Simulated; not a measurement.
The numbers below are computed, except where a source is named.
Question: All-electron atom: Md in [Rn] 5f13 6d0.5 7s1.5 (fractional occupations, a model configuration). Level of theory: scalar-relativistic Kohn-Sham, LDA (Slater exchange, Perdew-Wang correlation), spin-polarised, spherical densities, finite nucleus; open shells are filled with parallel spins first (spin-orbit coupling, left out, can overturn this in heavy ions); Fermi nuclear charge, rms radius 5.89 fm (estimated from 0.836 A^(1/3) + 0.57 fm) (a radial shooting solver on a logarithmic mesh with Libxc functionals). Some entries of the table are withheld. Estimate them.

orbital,occ.,eigenvalue (eV),<r^2> (bohr^2),<r> (bohr)
1s up,1,-146104.8,0.0001990,0.01181
1s down,1,-146104.8,0.0001990,0.01181
2s up,1,-28350.26,0.002934,0.04953
2s down,1,-28350.24,0.002934,0.04953
2p up,3,-22692.42,0.002775,0.04752
2p down,3,-22692.41,0.002775,0.04752
3s up,1,-7362.882,0.01885,0.1282
3s down,1,-7362.738,0.01885,0.1282
3p up,3,-5825.032,0.02107,0.1346
3p down,3,-5824.880,0.02107,0.1346
3d up,5,-4676.480,0.01770,0.1231
3d down,5,-4676.354,0.01770,0.1231
4s up,1,-1970.698,0.08532,0.2750
4s down,1,-1970.589,0.08532,0.2750
4p up,3,-1470.271,0.1025,0.3005
4p down,3,-1470.170,0.1025,0.3005
4d up,5,-1032.948,0.1107,0.3104
4d down,5,-1032.836,0.1107,0.3104
4f up,7,-593.1730,0.1041,0.2996
4f down,7,-593.0205,0.1041,0.2996
5s up,1,-454.0983,0.3453,0.5557
5s down,1,-453.6653,0.3451,0.5556
5p up,3,-292.4818,0.4482,0.6318
5p down,3,-291.9560,0.4480,0.6317
5d up,5,-141.8516,0.6042,0.7293
5d down,5,-141.2640,0.6040,0.7291
6s up,1,-62.2296,1.689,1.228
6s down,1,-61.6958,1.691,1.229
6p up,3,-25.7440,2.863,1.589
6p down,3,-25.2770,2.862,1.589
5f up,7,-5.8570,(1),1.091
5f down,6,-5.2733,(2),1.093
7s up,1,-4.5849,15.99,3.745
7s down,0.5,-4.0804,16.60,3.806
6d up,0.5,(3),21.79,4.088
6d down,0,(4),29.15,4.613

Answer: 
(1) 5f up <r^2> (bohr^2): 1.499
(2) 5f down <r^2> (bohr^2): 1.506
(3) 6d up eigenvalue (eV): -0.8208
(4) 6d down eigenvalue (eV): -0.4054

The run behind this took 0.32 s on one thread (processor not recorded).
